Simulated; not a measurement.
`C=N[SiH2]Br` + `O[SiH3]` → `O[SiH2][SiH2]Br` + `C=N`  (formal exchange of groups at the Si–N bond)

Computed with an electronic-structure code on PBE0-D4/def2-TZVP structures; ΔE is electronic, products minus reactants. CBS: MP2 limit from def2 TZ/QZ plus the TZ coupled-cluster correction, frozen cores. This one scheme is used for every species. Functionals use def2-TZVPP. B3LYP here is the variant with VWN-RPA as its local correlation; programs differ in this. For Br outer-core shells are correlated without core-valence functions, which leaves a few kJ/mol of doubt a bond. Scalar relativity is left out up to krypton. One conformer a species, not always the lowest.

`C=N[SiH2]Br`:

Cartesian coordinates in Å:
```
C 1.403 0.644 -0.065
N 0.207 0.735 -0.449
Si -1.044 -0.322 0.122
Br -1.767 -1.518 -1.594
H 1.770 -0.105 0.654
H 2.158 1.339 -0.450
H -0.560 -1.272 1.161
H -2.167 0.499 0.620
```

`O[SiH3]`:

Z-matrix (Å, degrees):
```
Si
O 1 1.648
H 1 1.489 2 111.7
H 1 1.489 2 111.7 3 120.9
H 1 1.481 2 105.9 3 -119.6
H 2 0.957 1 117.9 3 -60.5
```

`O[SiH2][SiH2]Br`:

```xyz
9

O    -1.966    0.065   -0.375
Si   -0.452    0.134   -1.022
Si    1.099   -0.364    0.669
Br    0.282    0.729    2.454
H    -2.071    0.454    0.497
H    -0.125    1.485   -1.558
H    -0.412   -0.850   -2.132
H     1.174   -1.799    1.043
H     2.471    0.147    0.424
```

`C=N`:

Cartesian coordinates in Å:
```
C 0.067 0.383 -0.033
N -0.643 -0.647 -0.189
H 1.063 0.395 0.425
H -0.320 1.345 -0.373
H -0.167 -1.476 0.170
```

| level | ΔE (kcal/mol) |
| --- | --- |
| B2PLYP | 11.4 |
| B3LYP | 10.4 |
| BHLYP | 12.2 |
| HF/def2-SVP | 12.7 |

Question: What does CCSD(T)/CBS give? (Estimate.)

Answer: the program gave: +9.9 kcal/mol. The listed levels differ from it by 1.5, 0.5, 2.3, 2.8 kcal/mol.

Largest T1 diagnostic among the species: 0.012.

From PBE to PBE0 (25 % exact exchange), in def2-TZVPP and without D4, ΔE moves by +1.3 kcal/mol. Leaving LDA and LC-ωPBE aside and taking each functional with its dispersion term where it has one, the values, not all of them listed here, spread over 5.8 kcal/mol, from PBE-D4 to B2PLYP. At CCSD(T), def2-SVP lies −1.1 kcal/mol from the extrapolated value and def2-TZVPP +0.2 kcal/mol.

CCSD(T)/CBS has its own doubt, a few kJ/mol and more with outer-core shells, so smaller differences from it don't rank the levels.

Wall times of runs on species here (5 to 9 atoms): PBE-D4/def2-TZVPP single point (4 runs), 1.1 to 2.6 s each; PBE0-D4/def2-TZVPP single point (4 runs), 0.8 to 3.5 s each; CCSD(T)/def2-SVP single point (4 runs), 0.4 to 4.3 s each; PBE0-D4/def2-TZVP relaxation (4 runs), 6 to 28 s each; CCSD(T)/def2-TZVPP single point (4 runs), 2.5 s to 2.5 min each; PBE0-D4/def2-TZVP vibrational analysis (4 runs), 11 s to 2 min each. They ran on 2 to 4 threads of Arm Neoverse V1 or Arm Neoverse V2 (where recorded). Some hosts were shared with other jobs. The program was a development build.
